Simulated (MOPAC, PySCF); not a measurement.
Ligand exchange on a metal centre used in film growth or etching (Zn N(CH3)2-Br). Gas-phase values, no solvent. One relaxed conformer stands for each flexible species; it need not be the lowest.

Quantity: redistribution energy (mixed species minus the weighted end members), in eV. Semi-empirical values (MOPAC) are differences of heats of formation.

Level 1: TPSSh-D3(BJ)/def2-TZVP // TPSS-D3(BJ)/def2-SVP (PySCF)
Level 2: B3LYP/6-31G* (LANL2DZ on Zn) // TPSS-D3(BJ)/def2-SVP (PySCF)
Level 3: PBE/6-31G* (LANL2DZ on Zn) // TPSS-D3(BJ)/def2-SVP (PySCF)
Level 4: PM3 // TPSS-D3(BJ)/def2-SVP (MOPAC)

```csv
species,level 2,level 3,level 4
1 of 2 N(CH3)2 replaced by Br: [Zn(N(CH3)2)(Br)],-0.035,-0.042,-0.165
```

### Question
What does level 1 give for each?

### Answer

- 1 of 2 N(CH3)2 replaced by Br: [Zn(N(CH3)2)(Br)]: -0.010
